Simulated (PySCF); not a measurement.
Ligand exchange on a metal centre used in film growth or etching (Mo OH-CH3). Isolated molecules, 0 K electronic values unless said otherwise. One relaxed conformer stands for each flexible species; it need not be the lowest.

These are TPSSh-D3(BJ)/def2-TZVP // BP86-D3(BJ)/def2-SVP (PySCF) values and carry that method's errors. 

```csv
species,LUMO (eV),coordination number,mean distance from the central atom to its bonded neighbours (Å),HOMO–LUMO gap (eV)
0 of 6 OH replaced by CH3 ([Mo(OH)6]),(withheld),6,(withheld),3.90
3 of 6 OH replaced by CH3 ([Mo(OH)3(CH3)3]),-3.09,6,2.047,(withheld)
5 of 6 OH replaced by CH3 ([Mo(OH)(CH3)5]),-2.60,6,2.122,3.92
6 of 6 OH replaced by CH3 ([Mo(CH3)6]),-2.60,(withheld),2.159,3.76
```

Question: Fill in the missing entries.

Answer: 
- 0 of 6 OH replaced by CH3 ([Mo(OH)6]), LUMO (eV): -4.01
- 0 of 6 OH replaced by CH3 ([Mo(OH)6]), mean distance from the central atom to its bonded neighbours (Å): 1.927
- 3 of 6 OH replaced by CH3 ([Mo(OH)3(CH3)3]), HOMO–LUMO gap (eV): 3.48
- 6 of 6 OH replaced by CH3 ([Mo(CH3)6]), coordination number: 6
